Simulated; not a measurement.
Consider the formal exchange of groups at a C–O bond: `OC(F)[SiH2]S` + SiH₄ → `FC([SiH3])[SiH2]S` + H₂O.

Computed with an electronic-structure code on PBE0-D4/def2-TZVP structures; ΔE is electronic, products minus reactants. CCSD(T)/CBS adds triple-zeta CCSD(T) − MP2 to the extrapolated MP2 energy (def2 sets, frozen cores). This one scheme is used for every species. DFT in def2-TZVPP. One conformer a species, not always the lowest.

```json
{"level": "PBE-D4", "ΔE (kcal/mol)": "-6.0"}
{"level": "CCSD(T)/def2-TZVPP", "ΔE (kcal/mol)": "-7.3"}
{"level": "MP2/def2-QZVPP", "ΔE (kcal/mol)": "-9.8"}
{"level": "MP2/CBS(def2)", "ΔE (kcal/mol)": "-10.5"}
```

(1) What does CCSD(T)/CBS give? (Estimate.)

Largest T1 diagnostic among the species: 0.012.

Answers

(1) The calculation gave: -9.2 kcal/mol. The listed levels differ from it by 3.2, 1.9, -0.6, -1.3 kcal/mol.

From PBE to PBE0 (25 % exact exchange), in def2-TZVPP and without D4, ΔE moves by −1.0 kcal/mol. The D4 term adds −1.4 kcal/mol with B3LYP and −0.8 kcal/mol with PBE0; it sums over pairs of atoms, weighted by their polarisabilities, and B3LYP, whose exchange is more repulsive, gets the larger term. In def2-TZVPP, CCSD(T) changes the Hartree–Fock value by −2.3 kcal/mol (the triples alone add +0.1 kcal/mol) and MP2 changes it by −3.6 kcal/mol.

B3LYP here is the variant with VWN-RPA as its local correlation; programs differ in this.

CCSD(T)/CBS has its own doubt, a few kJ/mol and more with outer-core shells, so smaller differences from it don't rank the levels.

Wall-clock times of runs on species here (3 to 12 atoms): PBE-D4/def2-TZVPP single point (4 runs), 0.25 to 2 s each on 2 to 4 threads; PBE0-D4/def2-TZVP vibrational analysis (2 runs), 0.8 to 9 s each on 2 threads; PBE0-D4/def2-TZVP relaxation (4 runs), 0.8 to 30 s each on 2 to 4 threads; CCSD(T)/def2-TZVPP single point (4 runs), 0.3 s to 2.1 min each on 2 to 4 threads. They ran on Arm Neoverse V2 or Intel Xeon 6975P-C (where recorded). Some hosts were shared, and the program was a development build.
